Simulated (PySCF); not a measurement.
²⁹Si chemical shifts

PySCF 2.14.0 with density-fitted response routines calculation with σ from GIAO-PBE0/pcSseg-1 and structure optimised with GFN2-xTB; gas phase, no relativistic terms, equivalent nuclei averaged, single conformer.

Shieldings were converted by a linear fit to measured shifts: ²⁹Si (scatter 8.9 ppm rms, 25.8 ppm with the 6 outliers that the fit left out vs TMS, solution or neat liquid). A few per cent of atoms miss by over 2 rms, more outside the fitted compound classes.

Task: Give the ²⁹Si shifts of `CC#C[Si@@H]1CC[SiH2]O1`.

Result: 
```tsv
compound	environment	δ (ppm)
[CH3:1][C:2]#[C:3][Si@@H:4]1[CH2:5][CH2:6][SiH2:7][O:8]1	Si7: silicon bonded to C, O, 2 H, in a 5-membered ring	-10.5
[CH3:1][C:2]#[C:3][Si@@H:4]1[CH2:5][CH2:6][SiH2:7][O:8]1	Si4: silicon bonded to 2 C, O, H, in a 5-membered ring	-22.1
```

Task: Order these by ²⁹Si shift, lowest first.
A. C[Si](C)(C)c1nncs1
B. CCC[C@@H]1CO[C@H]([SiH3])C1
C. C1CC1[SiH]1CC1
D. CCO/C=C(\[SiH3])C(C)C
E. C[C@H]1C=CC[SiH2]1

Result: C (-99.3 ppm, silicon bonded to 3 C, H, in a 3-membered ring), D (-83.3 ppm, silicon bonded to C, 3 H), B (-63.3 ppm, silicon bonded to C, 3 H), E (-29.4 ppm, silicon bonded to 2 C, 2 H, in a 5-membered ring), A (-10.7 ppm, silicon bonded to 4 C).

Cost: 6 timed runs behind this (PBE0/pcSseg-1 NMR shielding; inputs of 16 to 25 atoms) needed 15 s to 3.8 min of wall time each (median 57 s), on one thread of various Arm Neoverse and Intel Xeon processors (where recorded). Some hosts were shared, so the times are rough.
